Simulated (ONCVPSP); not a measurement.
## PBE ONCV dataset for Te (Z = 52), scalar-relativistic all-electron reference.

* Element: Te
* Generator: ONCVPSP 4.0.1
* Type: optimised norm-conserving Vanderbilt (ONCV)
* Functional: PBE
* Relativity: scalar-relativistic
* Frozen core: [Kr]
* Valence charge: 16
* Reference configuration: 4d10 5s2 5p2 (charge +2)
* Partial waves: 5s: rc 0.80 bohr, ncon 4, nbas 7, qcut 6.4 1/bohr, 3 projectors, debl 3.1 Ha; 5p: rc 2.25 bohr, ncon 4, nbas 7, qcut 2.9 1/bohr, 2 projectors, debl 3.7 Ha; 4d: rc 1.50 bohr, ncon 3, nbas 7, qcut 10.5 1/bohr, 2 projectors, debl 3 Ha
* Local potential: polynomial inside 0.65 bohr (lpopt 5, dvloc0 2 Ha)
* Core correction: Teter function, fcfact 5, rcfact 1.4

All-electron outer shells of the reference configuration (PBE, scalar-relativistic, ld1.x):

| shell | level (eV) | outermost node (bohr) | outermost maximum (bohr) |
| --- | --- | --- | --- |
| 4s | -183.82 | 0.38 | 0.70 |
| 4p | -133.82 | 0.38 | 0.74 |
| 4d | -60.99 | 0.36 | 0.81 |
| 5s | -32.71 | 0.91 | 1.75 |
| 5p | -22.30 | 0.99 | 2.04 |

**Question.** Is a potential produced?

**Answer.** No. ONCVPSP 4.0.1 stopped with "oncvpsp: lschvkbb ERROR 1 0 100": the bound-state solver with the separable projectors failed. The 5s radius of 0.80 bohr lies inside the outermost node of the all-electron wave at 0.91 bohr.

Time and hardware: the ONCVPSP run behind this lasted 1.8 s of wall time on one thread (processor not recorded).
